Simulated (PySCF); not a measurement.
GeSe (SMILES [Ge]=[Se]), singlet, at a GFN2-xTB geometry; HF/6-31G, IEF-PCM(water) (PySCF).

Input for PySCF:
```python
from pyscf import gto, scf, solvent

mol = gto.Mole()
mol.atom = '''
    Ge   -0.00000000   -0.00000000   -1.10899717
    Se    0.00000000    0.00000000    1.04376205
'''
mol.basis = '6-31g'
mol.verbose = 4
mol.build()

mf = scf.RHF(mol)
mf = mf.PCM()
mf.with_solvent.method = 'IEF-PCM'
mf.with_solvent.eps = 78.3553
mf.kernel()
```

The log (banner, timings and long lists left out):

```
PySCF version 2.14.0

[INPUT] verbose = 4
[INPUT] num. atoms = 2
[INPUT] num. electrons = 66
[INPUT] charge = 0
[INPUT] spin (= nelec alpha-beta = 2S) = 0
[INPUT] symmetry False subgroup None
[INPUT] Mole.unit = angstrom
[INPUT] Symbol           X                Y                Z      unit          X                Y                Z       unit  Magmom
[INPUT]  1 Ge     0.000000000000   0.000000000000  -1.108997170000 AA    0.000000000000   0.000000000000  -2.095700924218 Bohr   0.0
[INPUT]  2 Se     0.000000000000   0.000000000000   1.043762050000 AA    0.000000000000   0.000000000000   1.972424413715 Bohr   0.0

nuclear repulsion = 267.445053832337
number of shells = 22
number of NR pGTOs = 180
number of NR cGTOs = 54
basis = 6-31g
ecp = {}

******** <class 'pyscf.solvent._attach_solvent.PCMRHF'> ********
method = PCMRHF
initial guess = minao
damping factor = 0
level_shift factor = 0
DIIS = <class 'pyscf.scf.diis.CDIIS'>
diis_start_cycle = 1
diis_space = 8
diis_damp = 0
SCF conv_tol = 1e-09
SCF conv_tol_grad = None
SCF max_cycles = 50
direct_scf = True
direct_scf_tol = 1e-13
******** <class 'pyscf.solvent.pcm.PCM'> (In testing) ********

WARN: PCM is an experimental feature. It is still in testing.
Features and APIs may be changed in the future.

lebedev_order = 29 (302 grids per sphere)
eps = 78.3553
frozen = False
Set gradient conv threshold to 3.16228e-05
Initial guess from minao.
PCM E_diel = -0.000626447284667084
Solvent Energy = -0.000626447284667084
init E= -4472.95742902124
  HOMO = -0.257971874592223  LUMO = -0.0259931206724143  gap/eV = 6.31246
PCM E_diel = -0.0366637050630313
Solvent Energy = -0.0366637050630313
cycle= 1 E= -4474.5022079201  delta_E= -1.54  |g|= 0.331  |ddm|= 1.76
  HOMO = -0.324679927441997  LUMO = -0.00316994656657248  gap/eV = 8.74873
PCM E_diel = -0.00678676586413172
Solvent Energy = -0.00678676586413172
cycle= 2 E= -4474.53224761911  delta_E= -0.03  |g|= 0.226  |ddm|= 0.925
  HOMO = -0.357389706089821  LUMO = 0.00697887470053097  gap/eV = 9.91497
PCM E_diel = -0.0125320756522578
Solvent Energy = -0.0125320756522578
cycle= 3 E= -4474.54286125548  delta_E= -0.0106  |g|= 0.0203  |ddm|= 0.279
  HOMO = -0.359661168673189  LUMO = 0.0107201625135855  gap/eV = 10.07859
PCM E_diel = -0.0127119983421465
Solvent Energy = -0.0127119983421465
cycle= 4 E= -4474.54303406471  delta_E= -0.000173  |g|= 0.00682  |ddm|= 0.0458
  HOMO = -0.359007154405409  LUMO = 0.0118129589177169  gap/eV = 10.09053
PCM E_diel = -0.0124647587098542
Solvent Energy = -0.0124647587098542
cycle= 5 E= -4474.54307871339  delta_E= -4.46e-05  |g|= 0.00237  |ddm|= 0.0332
  HOMO = -0.359060559260764  LUMO = 0.0114994149769445  gap/eV = 10.08345
PCM E_diel = -0.0124033888993067
Solvent Energy = -0.0124033888993067
cycle= 6 E= -4474.54308282209  delta_E= -4.11e-06  |g|= 0.00086  |ddm|= 0.00854
  HOMO = -0.359237619109466  LUMO = 0.0114031387543331  gap/eV = 10.08565
PCM E_diel = -0.012409738386932
Solvent Energy = -0.012409738386932
cycle= 7 E= -4474.54308402044  delta_E= -1.2e-06  |g|= 0.000359  |ddm|= 0.00518
  HOMO = -0.359203939947132  LUMO = 0.0114270262497546  gap/eV = 10.08538
PCM E_diel = -0.0124083290560981
Solvent Energy = -0.0124083290560981
cycle= 8 E= -4474.54308421209  delta_E= -1.92e-07  |g|= 6.07e-05  |ddm|= 0.0025
  HOMO = -0.359202863459497  LUMO = 0.0114343095264441  gap/eV = 10.08555
PCM E_diel = -0.0124123982740719
Solvent Energy = -0.0124123982740719
cycle= 9 E= -4474.54308421807  delta_E= -5.99e-09  |g|= 1.71e-05  |ddm|= 0.000415
  HOMO = -0.359202053926177  LUMO = 0.0114328757552502  gap/eV = 10.08549
PCM E_diel = -0.0124138788965072
Solvent Energy = -0.0124138788965072
cycle= 10 E= -4474.5430842184  delta_E= -3.24e-10  |g|= 2.2e-06  |ddm|= 0.000103
  HOMO = -0.359201834943878  LUMO = 0.0114327380471612  gap/eV = 10.08548
PCM E_diel = -0.012413959165663
Solvent Energy = -0.012413959165663
Extra cycle  E= -4474.5430842184  delta_E= -5.46e-12  |g|= 9.06e-07  |ddm|= 8.35e-06
converged SCF energy = -4474.5430842184
```
